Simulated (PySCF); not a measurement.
Spinor energies of Mt¹⁰⁷⁺ (meitnerium, charge +107)

Start: 1s2. Calculated with PySCF 2.14 in an uncontracted even-tempered set (15 s from 58 bohr⁻², ratio 2.6; 13 p from 75 bohr⁻², ratio 2.6; 6 d from 77 bohr⁻², ratio 2.8; 3 f from 3200 bohr⁻², ratio 2.8): generalised Hartree-Fock with the X2C-1e Hamiltonian and a Gaussian nucleus; spin-orbit coupling (SO) screened by Boettger's factors.

| spinor shell | electrons | ε, screened SO (eV) | weight of nominal j (screened SO) | rms radius, screened SO (bohr) |
| --- | --- | --- | --- | --- |
| 1s1/2 | 2 | -197144.3 | 1.000 | 0.0113 |

```
   quantity   screened SO
E (hartree)  -14598.65258
        M_J             0
       ⟨J²⟩         0.000
       ⟨L²⟩         0.000
       ⟨S²⟩         0.000
```

Breit and QED terms are absent; they matter most for the inner s and p1/2 levels.

Densities and radii are taken from the X2C orbitals without a picture-change correction, which distorts them close to the nucleus.
